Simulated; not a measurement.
Tl(CH3)2(OH) in a box, plane waves

DFT PBE, spin-orbit coupling, plane waves, PAW, molecule in a box. The geometry was relaxed with Gaussian bases (TPSS; Tl def2-SVP with ECP60, C def2-SVP, H def2-SVP, O def2-SVP).

```yaml
crystal:
  lattice:
    - [14.26, 0.0, 0.0]
    - [0.0, 13.41, 0.0]
    - [0.0, 0.0, 10.75]
  atoms:
    - { symbol: Tl, position: [0.4895, 0.48227293, 0.51781767] }
    - { symbol: C, position: [0.64015288, 0.44291424, 0.51320651] }
    - { symbol: H, position: [0.65536255, 0.41587547, 0.41860465] }
    - { symbol: H, position: [0.68429173, 0.50763013, 0.53610233] }
    - { symbol: H, position: [0.64964937, 0.38228561, 0.58100651] }
    - { symbol: C, position: [0.37744881, 0.59763758, 0.51909767] }
    - { symbol: H, position: [0.36027349, 0.61555556, 0.4216093] }
    - { symbol: H, position: [0.31556802, 0.56675913, 0.56677023] }
    - { symbol: H, position: [0.40308135, 0.66474273, 0.5673907] }
    - { symbol: O, position: [0.42917812, 0.33557047, 0.52297116] }
    - { symbol: H, position: [0.36089411, 0.34021253, 0.52598326] }
basis:
  ecutwfc: 420
  ecutrho_ratio: 4
kpoints:
  mp_grid: { grid: [1, 1, 1] }
hamiltonian:
  xc: pbe
scf:
  occupations: { method: gaussian, width: 0.01 }
output:
  forces: true
  eigenvalues: true
  populations: true
  write_density: true
  write_potential: true
  elf: true
  volumetric_format: npy
magnetization:
  noncollinear: true
  spin_orbit: true
```

Command:
```sh
dft run input.yaml --threads 2 --pin off --max-ram 5120MiB --backend cpu --events-out ev --progress --plain --runs-dir out
```
It took 21 s on 2 threads of Intel(R) Xeon(R) Platinum 8375C CPU @ 2.90GHz (Ice Lake) (shared host), peak memory 2.5 GiB.

(1) How does the SCF go?

(2) Which levels lie next to the highest filled one (eV, counted from it)?

(3) What forces are left at this geometry, relaxed with Gaussian bases (eV/Å)?

The highest of the empty levels listed lie near the vacuum level and may be states of the box.

The forces come from the other functional as well as from the basis.

No frequency check is given that shows the relaxed geometry to be a minimum.

Answers

(1) 
```
SCF iter   1: F=—  HF=-12668.181441 eV  |F-HF|=—  |Δ(HF+E_count)|=         —  Δρ=3.10e-2
preconditioner: auto → Resta (q_TF=auto, 1.377 Å⁻¹)  ε∞=1.1  [insulator: Δε(μ)=5.879 eV  Ē_g=13.930 eV  σ=0.010 eV  W_gap=1.00  n_
spin=Noncollinear: Resta preconditioning applied to the charge; magnetization (m_x, m_y, m_z) channels mix plain (no charge-respon
SCF iter   2: F=—  HF=-12660.491546 eV  |F-HF|=—  |Δ(HF+E_count)|=    7.69e0  Δρ=1.33e-2
SCF iter   3: F=—  HF=-12659.672123 eV  |F-HF|=—  |Δ(HF+E_count)|=   8.19e-1  Δρ=7.05e-3
...
SCF iter   6: F=—  HF=-12659.470922 eV  |F-HF|=—  |Δ(HF+E_count)|=   1.19e-3  Δρ=2.03e-4
SCF iter   7: F=—  HF=-12659.470867 eV  |F-HF|=—  |Δ(HF+E_count)|=   5.51e-5  Δρ=6.77e-5
SCF iter   8: F=—  HF=-12659.470923 eV  |F-HF|=—  |Δ(HF+E_count)|=   5.61e-5  Δρ=3.38e-5
SCF iter   9: F=—  HF=-12659.470916 eV  |F-HF|=—  |Δ(HF+E_count)|=   6.22e-6  Δρ=6.91e-6
SCF iter  10: F=-12659.470917 eV  HF=-12659.470917 eV  |F-HF|=2.70e-8  |Δ(HF+E_count)|=   8.47e-8  Δρ=1.87e-6
```

(2) Filled: -3.98, -3.98, -3.13, -3.13, -0.87, -0.87, -0.19, -0.19, 0.00, 0.00. Empty: 4.02, 4.02, 4.17, 4.17, 5.38, 5.38, 5.46, 5.46.

(3) 
```
Tl   0.14  0.24  0.01
C   -0.12 -0.03  0.00
H   -0.03  0.06  0.20
H   -0.17 -0.16 -0.05
H   -0.02  0.14 -0.15
C    0.01 -0.09 -0.01
H    0.06 -0.06  0.23
H    0.20  0.07 -0.11
H   -0.06 -0.21 -0.12
O   -0.25  0.04  0.02
H    0.24 -0.01 -0.01
```
